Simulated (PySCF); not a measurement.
HF₂O, charge +1, singlet, at a GFN2-xTB geometry; DF-WB97X/6-31G** (PySCF).

Input for PySCF:
```python
from pyscf import gto, scf, dft

mol = gto.M(
    atom='''
F    -0.021022    1.090998   -0.294972
O     0.159189    0.002840    0.494662
F    -0.050006   -1.095741   -0.273088
H    -0.634258    0.019968    1.155242
''',
    basis='6-31g**',
    charge=1,
    spin=0,
    verbose=4,
)

mf = dft.RKS(mol)
mf.xc = 'wb97x'
mf = mf.density_fit(auxbasis='def2-universal-jkfit')
mf.kernel()
```

It wrote (shortened):

```
PySCF version 2.14.0

[INPUT] verbose = 4
[INPUT] num. atoms = 4
[INPUT] num. electrons = 26
[INPUT] charge = 1
[INPUT] spin (= nelec alpha-beta = 2S) = 0
[INPUT] symmetry False subgroup None
[INPUT] Mole.unit = angstrom
[INPUT] Symbol           X                Y                Z      unit          X                Y                Z       unit  Magmom
[INPUT]  1 F     -0.021022000000   1.090998000000  -0.294972000000 AA   -0.039725822591   2.061687422448  -0.557416294415 Bohr   0.0
[INPUT]  2 O      0.159189000000   0.002840000000   0.494662000000 AA    0.300823612043   0.005366822194   0.934775704230 Bohr   0.0
[INPUT]  3 F     -0.050006000000  -1.095741000000  -0.273088000000 AA   -0.094497644585  -2.070650393457  -0.516061527905 Bohr   0.0
[INPUT]  4 H     -0.634258000000   0.019968000000   1.155242000000 AA   -1.198573912314   0.037734051255   2.183090987595 Bohr   0.0

nuclear repulsion = 84.8758523948497
number of shells = 21
number of NR pGTOs = 88
number of NR cGTOs = 47
basis = 6-31g**
ecp = {}

******** <class 'pyscf.df.df_jk.DFRKS'> ********
method = DFRKS
initial guess = minao
damping factor = 0
level_shift factor = 0
DIIS = <class 'pyscf.scf.diis.CDIIS'>
diis_start_cycle = 1
diis_space = 8
diis_damp = 0
SCF conv_tol = 1e-09
SCF conv_tol_grad = None
SCF max_cycles = 50
direct_scf = False
XC library pyscf.dft.libxc version 7.1.2
    S. Lehtola, C. Steigemann, M. J. T. Oliveira, and M. A. L. Marques,  SoftwareX 7, 1–5 (2018)
XC functionals = wb97x
    J.-D. Chai and M. Head-Gordon,  J. Chem. Phys. 128, 084106 (2008)
radial grids:
    Treutler-Ahlrichs [JCP 102, 346 (1995); DOI:10.1063/1.469408] (M4) radial grids

becke partition: Becke, JCP 88, 2547 (1988); DOI:10.1063/1.454033
pruning grids: <function nwchem_prune>
grids dens level: 3
symmetrized grids: False
atomic radii adjust function: <function treutler_atomic_radii_adjust>
small_rho_cutoff = 0
Set gradient conv threshold to 3.16228e-05
Initial guess from minao.
tot grids = 52416
******** <class 'pyscf.df.df.DF'> ********
auxbasis = def2-universal-jkfit
Create RSH-DF object <pyscf.df.df.DF object> for omega=0.3
******** <class 'pyscf.df.df.DF'> ********
auxbasis = auxmol.basis = def2-universal-jkfit
init E= -275.506554851332
  HOMO = -0.396827265788285  LUMO = -0.0918747431313154  gap/eV = 8.29818
cycle= 1 E= -274.561321907406  delta_E= 0.945  |g|= 1.02  |ddm|= 2.02
  HOMO = -0.8396524618474  LUMO = -0.441285429904632  gap/eV = 10.84012
cycle= 2 E= -274.40804924598  delta_E= 0.153  |g|=  1.5  |ddm|= 1.23
  HOMO = -0.84455814365495  LUMO = -0.352412951204234  gap/eV = 13.39195
cycle= 3 E= -274.768307365323  delta_E= -0.36  |g|= 0.0914  |ddm|= 0.712
  HOMO = -0.818936541660991  LUMO = -0.311503969222189  gap/eV = 13.80794
cycle= 4 E= -274.76961444576  delta_E= -0.00131  |g|= 0.0338  |ddm|= 0.0678
  HOMO = -0.825290250859096  LUMO = -0.316393782972597  gap/eV = 13.84778
cycle= 5 E= -274.769812946361  delta_E= -0.000199  |g|= 0.00627  |ddm|= 0.0227
  HOMO = -0.82425613248988  LUMO = -0.315161332236773  gap/eV = 13.85318
cycle= 6 E= -274.76983101308  delta_E= -1.81e-05  |g|= 0.00184  |ddm|= 0.00939
  HOMO = -0.824383974909516  LUMO = -0.315273243715618  gap/eV = 13.85361
cycle= 7 E= -274.769834617505  delta_E= -3.6e-06  |g|= 0.000443  |ddm|= 0.00577
  HOMO = -0.824381320164902  LUMO = -0.315236872797333  gap/eV = 13.85453
cycle= 8 E= -274.769834871669  delta_E= -2.54e-07  |g|= 8.49e-05  |ddm|= 0.00178
  HOMO = -0.824384230476317  LUMO = -0.315238127639959  gap/eV = 13.85457
cycle= 9 E= -274.769834880871  delta_E= -9.2e-09  |g|= 3.45e-05  |ddm|= 0.000262
  HOMO = -0.824384793594361  LUMO = -0.315240231867934  gap/eV = 13.85453
cycle= 10 E= -274.769834882563  delta_E= -1.69e-09  |g|= 7.94e-06  |ddm|= 0.00014
  HOMO = -0.824384521324345  LUMO = -0.315239928282923  gap/eV = 13.85453
cycle= 11 E= -274.769834882623  delta_E= -6.03e-11  |g|= 5.22e-06  |ddm|= 2.71e-05
  HOMO = -0.824384589393682  LUMO = -0.315240195836131  gap/eV = 13.85452
Extra cycle  E= -274.769834882624  delta_E= -1.71e-13  |g|= 6.39e-06  |ddm|= 6.56e-06
converged SCF energy = -274.769834882624
```
